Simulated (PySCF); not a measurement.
## Atomic charges against the basis set

Species: CH9NSi3.
Z-matrix (Å and degrees, PBE0-D3(BJ)/def2-SVP geometry), rows numbered from 1:
```
Si
Si  1  2.3375
C   2  1.9375  1  113.17
N   3  1.4587  2   97.31  1   109.96
Si  4  1.7429  3  110.38  2     5.08
H   1  1.4973  2  111.40  3    72.68
H   1  1.4960  2  110.99  3  -166.59
H   1  1.4960  2  108.80  3   -46.85
H   2  1.4965  1  111.59  3  -131.33
H   3  1.1071  2  111.76  1  -130.59
H   3  1.1065  2  113.10  1    -9.38
H   4  1.0140  3  118.74  2  -177.93
H   5  1.5013  2  119.93  1   141.22
H   5  1.5003  2  120.21  1     6.28
```

PBE0 throughout (PySCF), one geometry, spherical d and f functions. Geometry: PBE0-D3(BJ)/def2-SVP; no solvent, vibrations or thermal averaging. Atoms taken as equivalent share a column and are averaged. The first 7 of 12 kinds of atom are listed.

Mulliken charges (e):

| basis | functions | Si1 | Si2 | C3 | N4 | Si5 | H6/H7/H8 | H9 |
| --- | --- | --- | --- | --- | --- | --- | --- | --- |
| STO-3G | 46 | +0.344 | +0.302 | -0.206 | -0.502 | +0.528 | -0.115 | -0.114 |
| 6-31G | 75 | +0.275 | +0.233 | -0.399 | -0.894 | +0.686 | -0.084 | -0.088 |
| pcSseg-0 | 75 | +0.094 | +0.166 | -0.595 | -1.010 | +0.711 | -0.017 | +0.009 |
| 6-31G* | 100 | +0.149 | +0.130 | -0.358 | -0.726 | +0.458 | -0.046 | -0.040 |
| cc-pVDZ | 127 | +0.092 | +0.040 | -0.050 | -0.335 | +0.302 | -0.028 | -0.018 |
| def2-SVP | 127 | +0.188 | +0.005 | -0.075 | -0.464 | +0.436 | -0.049 | -0.027 |
| aug-cc-pVDZ | 208 | -0.996 | -0.064 | +0.619 | -0.326 | -0.281 | +0.296 | +0.349 |
| 6-311+G(2d,p) | 213 | +0.009 | +0.468 | -0.427 | -0.556 | +0.309 | -0.044 | -0.037 |
| def2-TZVP | 227 | +0.019 | +0.063 | -0.188 | -0.423 | +0.216 | -0.010 | -0.009 |
| cc-pVTZ | 288 | +0.074 | +0.032 | -0.138 | -0.276 | +0.213 | -0.017 | -0.028 |
| IGLO-III | 292 | +0.519 | +0.191 | -0.328 | -0.410 | +0.631 | -0.155 | -0.179 |
| pcSseg-2 | 327 | +0.345 | +0.080 | -0.051 | -0.551 | +0.526 | -0.109 | -0.057 |

IAO charges (e):

| basis | functions | Si1 | Si2 | C3 | N4 | Si5 | H6/H7/H8 | H9 |
| --- | --- | --- | --- | --- | --- | --- | --- | --- |
| STO-3G | 46 | +0.386 | +0.332 | -0.407 | -0.566 | +0.586 | -0.122 | -0.099 |
| 6-31G | 75 | +0.164 | +0.240 | -0.375 | -0.633 | +0.485 | -0.056 | -0.053 |
| pcSseg-0 | 75 | +0.126 | +0.207 | -0.376 | -0.626 | +0.494 | -0.042 | -0.038 |
| 6-31G* | 100 | +0.268 | +0.279 | -0.374 | -0.655 | +0.591 | -0.090 | -0.084 |
| cc-pVDZ | 127 | +0.265 | +0.281 | -0.374 | -0.651 | +0.585 | -0.089 | -0.082 |
| def2-SVP | 127 | +0.277 | +0.279 | -0.372 | -0.645 | +0.598 | -0.093 | -0.084 |
| aug-cc-pVDZ | 208 | +0.266 | +0.285 | -0.381 | -0.672 | +0.587 | -0.089 | -0.082 |
| 6-311+G(2d,p) | 213 | +0.289 | +0.296 | -0.390 | -0.682 | +0.615 | -0.096 | -0.088 |
| def2-TZVP | 227 | +0.294 | +0.298 | -0.391 | -0.681 | +0.623 | -0.098 | -0.090 |
| cc-pVTZ | 288 | +0.282 | +0.292 | -0.388 | -0.676 | +0.611 | -0.094 | -0.087 |
| IGLO-III | 292 | +0.293 | +0.297 | -0.392 | -0.684 | +0.621 | -0.098 | -0.089 |
| pcSseg-2 | 327 | +0.291 | +0.293 | -0.390 | -0.682 | +0.621 | -0.097 | -0.089 |

Hirshfeld charges (e):

```
        basis  functions     Si1     Si2      C3      N4     Si5  H6/H7/H8      H9
       STO-3G         46  +0.248  +0.208  -0.050  -0.300  +0.341    -0.083  -0.081
        6-31G         75  +0.182  +0.149  -0.091  -0.259  +0.262    -0.064  -0.065
     pcSseg-0         75  +0.196  +0.167  -0.099  -0.248  +0.280    -0.068  -0.068
       6-31G*        100  +0.188  +0.145  -0.091  -0.241  +0.247    -0.067  -0.067
      cc-pVDZ        127  +0.202  +0.165  -0.104  -0.231  +0.262    -0.072  -0.073
     def2-SVP        127  +0.208  +0.172  -0.106  -0.233  +0.267    -0.074  -0.075
  aug-cc-pVDZ        208  +0.203  +0.173  -0.120  -0.257  +0.274    -0.071  -0.071
6-311+G(2d,p)        213  +0.206  +0.171  -0.116  -0.255  +0.274    -0.072  -0.071
    def2-TZVP        227  +0.202  +0.169  -0.115  -0.249  +0.269    -0.071  -0.072
      cc-pVTZ        288  +0.200  +0.170  -0.114  -0.246  +0.269    -0.071  -0.072
     IGLO-III        292  +0.201  +0.180  -0.119  -0.253  +0.270    -0.071  -0.072
     pcSseg-2        327  +0.205  +0.175  -0.121  -0.256  +0.277    -0.072  -0.073
```

ESP-fitted charges (e):

| basis | functions | Si1 | Si2 | C3 | N4 | Si5 | H6/H7/H8 | H9 |
| --- | --- | --- | --- | --- | --- | --- | --- | --- |
| STO-3G | 46 | +0.210 | +0.136 | -0.212 | -0.420 | +0.365 | -0.067 | -0.047 |
| 6-31G | 75 | +0.210 | +0.027 | -0.092 | -0.645 | +0.410 | -0.065 | -0.030 |
| pcSseg-0 | 75 | +0.176 | +0.042 | -0.178 | -0.612 | +0.449 | -0.057 | -0.026 |
| 6-31G* | 100 | +0.136 | +0.071 | -0.133 | -0.550 | +0.316 | -0.048 | -0.036 |
| cc-pVDZ | 127 | +0.096 | +0.083 | -0.146 | -0.446 | +0.261 | -0.038 | -0.035 |
| def2-SVP | 127 | +0.134 | +0.064 | -0.131 | -0.476 | +0.308 | -0.048 | -0.034 |
| aug-cc-pVDZ | 208 | +0.114 | +0.075 | -0.151 | -0.473 | +0.294 | -0.042 | -0.033 |
| 6-311+G(2d,p) | 213 | +0.109 | +0.089 | -0.173 | -0.496 | +0.287 | -0.041 | -0.035 |
| def2-TZVP | 227 | +0.109 | +0.100 | -0.180 | -0.464 | +0.275 | -0.042 | -0.040 |
| cc-pVTZ | 288 | +0.120 | +0.090 | -0.174 | -0.450 | +0.283 | -0.045 | -0.039 |
| IGLO-III | 292 | +0.117 | +0.068 | -0.157 | -0.477 | +0.287 | -0.042 | -0.031 |
| pcSseg-2 | 327 | +0.139 | +0.082 | -0.152 | -0.511 | +0.331 | -0.050 | -0.040 |

Some averages cover members that differ in this geometry, most widely: H6/H7/H8, Mulliken in aug-cc-pVDZ +0.267 to +0.330 e.

Which scheme is steadiest as the basis changes?

Largest range over the bases for any column: Hirshfeld 0.09 e, ESP-fitted 0.23 e, IAO 0.26 e, Mulliken 1.52 e. Hirshfeld charges move least and Mulliken charges most, counted in e. Without the minimal STO-3G basis the ranges are Hirshfeld 0.03, ESP-fitted 0.20, IAO 0.17, Mulliken 1.52 e.

How much do the charges still move between the two largest bases, IGLO-III and pcSseg-2?

At most, over all atoms: Mulliken 0.277 e, IAO 0.004 e, Hirshfeld 0.006 e, ESP-fitted 0.043 e.

What do the same runs give for the total energy, the frontier levels and the dipole moment?

```json
{"basis": "STO-3G", "energy (Eh)": "-955.0328", "HOMO (eV)": "-2.86", "LUMO (eV)": "4.91", "μ (D)": "0.44"}
{"basis": "6-31G", "energy (Eh)": "-966.0847", "HOMO (eV)": "-6.30", "LUMO (eV)": "-0.16", "μ (D)": "0.77"}
{"basis": "pcSseg-0", "energy (Eh)": "-964.9930", "HOMO (eV)": "-6.47", "LUMO (eV)": "-0.36", "μ (D)": "0.77"}
{"basis": "6-31G*", "energy (Eh)": "-966.1941", "HOMO (eV)": "-6.50", "LUMO (eV)": "-0.19", "μ (D)": "1.02"}
{"basis": "cc-pVDZ", "energy (Eh)": "-966.2503", "HOMO (eV)": "-6.56", "LUMO (eV)": "-0.18", "μ (D)": "1.09"}
{"basis": "def2-SVP", "energy (Eh)": "-965.9102", "HOMO (eV)": "-6.63", "LUMO (eV)": "-0.17", "μ (D)": "1.04"}
{"basis": "aug-cc-pVDZ", "energy (Eh)": "-966.2623", "HOMO (eV)": "-6.70", "LUMO (eV)": "-0.50", "μ (D)": "0.96"}
{"basis": "6-311+G(2d,p)", "energy (Eh)": "-966.3111", "HOMO (eV)": "-6.75", "LUMO (eV)": "-0.50", "μ (D)": "0.98"}
{"basis": "def2-TZVP", "energy (Eh)": "-966.3210", "HOMO (eV)": "-6.75", "LUMO (eV)": "-0.40", "μ (D)": "1.06"}
{"basis": "cc-pVTZ", "energy (Eh)": "-966.3256", "HOMO (eV)": "-6.72", "LUMO (eV)": "-0.35", "μ (D)": "1.07"}
{"basis": "IGLO-III", "energy (Eh)": "-966.3234", "HOMO (eV)": "-6.75", "LUMO (eV)": "-0.36", "μ (D)": "1.02"}
{"basis": "pcSseg-2", "energy (Eh)": "-966.3406", "HOMO (eV)": "-6.77", "LUMO (eV)": "-0.47", "μ (D)": "0.93"}
```

The dipole is fixed by the density alone, so its range of 0.65 D shows that the density itself changes with the basis, not only its division among atoms.

Run times: 12 timed runs behind this (inputs of 14 atoms) needed 3.8 to 58 s of wall time each (median 19 s), on one thread of Arm Neoverse V1. Among them: PBE0/STO-3G NMR shielding, 3.8 s; PBE0/6-31G NMR shielding, 7.3 s; PBE0/def2-SVP NMR shielding, 11 s; PBE0/6-311+G(2d,p) NMR shielding, 26 s; PBE0/IGLO-III NMR shielding, 41 s; PBE0/pcSseg-2 NMR shielding, 58 s. Each time covers all that its run computed. The hosts were shared with other jobs.
